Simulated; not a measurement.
The bromine ion Br17+, configuration [He] 2s2 2p5.75 3s2 3p6 3d0.25 (fractional occupations, a model configuration).

Calculated with a radial shooting solver on a logarithmic mesh with Libxc functionals: Dirac Kohn-Sham, AM05, spin-unpolarised, spherical densities, finite nucleus; open shells fill j = l - 1/2 first; Fermi nuclear charge, rms radius 4.1629 fm.

Energy parts (eV):
| part | energy |
|---|---|
| total | -66346.143 |
| kinetic | 68168.742 |
| electron-nucleus | -148602.674 |
| Hartree | 15944.137 |
| exchange-correlation | -1856.348 |

Orbitals (lengths in bohr, moments of r in powers of bohr; r(90%) holds 90 % of the orbital's charge):
orbital  occ.  eigenvalue (eV)  <1/r>  r(90%)
1s1/2       2        -13943.00  35.62  0.0765
2s1/2       2        -2369.540  8.013   0.290
2p1/2       2        -2203.145  7.969   0.263
2p3/2    3.75        -2155.093  7.711   0.268
3s1/2       2        -764.3081  2.986   0.714
3p1/2       2        -706.7319  2.918   0.710
3p3/2       4        -697.0200  2.857   0.719
3d3/2    0.25        -605.8793  2.725   0.679
3d5/2       0        -603.9061  2.710   0.681
4s1/2       0        -361.3957  1.466    1.39
4p1/2       0        -339.0499  1.427    1.41
4p3/2       0        -335.9093  1.406    1.43
4d3/2       0        -301.9690  1.337    1.45
4d5/2       0        -301.3176  1.332    1.45
4f5/2       0        -271.3302  1.234    1.36
4f7/2       0        -271.1637  1.232    1.36

The highest occupied level is 3d3/2 at -605.88 eV. Summed over all electrons, <r^2> = 2.483 bohr^2, which gives a Langevin (diamagnetic) susceptibility term of -1.97 x 10^-6 cm^3/mol. The electron density at the nucleus is 4.44e+04 e/bohr^3. The density falls to 0.001 e/bohr^3 at r = 1.33 bohr.

The calculation behind this took 0.1 s (wall time) on one thread (processor not recorded).
